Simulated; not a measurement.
The structure below was handed to an optimiser as a first guess. TiCl2(OH)2, start shape: seesaw, trans Cl/Cl.

```xyz
7

Ti    -0.3500    -0.6062     0.0000
Cl    -0.3500    -0.6062     2.6023
Cl    -0.3500    -0.6062    -2.6023
O      1.8948    -0.6062     0.0000
H      2.3048    -0.6062     0.8791
O     -1.4724     1.3379     0.0000
H     -1.6773     1.6929    -0.8791
```
Charge 0, spin multiplicity 1.

Task: Where does a relaxation with PBE0/def2-TZVP, restricted take it?

Result: After 16 energy evaluations the energy has fallen by 141.2 kcal/mol and the intended bonds are there, in a shape that is tetrahedral. The end point (C2v): minimum.

Final distances Ti1–Cl2 2.199 Å, Ti1–Cl3 2.199 Å, Ti1–O4 1.768 Å, Ti1–O6 1.768 Å; angles at Ti1 107, 108, 110, 110, 110, 110°.

Bonds are judged by distance (1.2 times the sum of covalent radii, 1.32 for bridging hydrogen, 1.5 where pieces are held stiffly; atoms across a flat four-ring of two O, N, S or halogen bridges, and doubly bridged s-block atoms, are not joined).
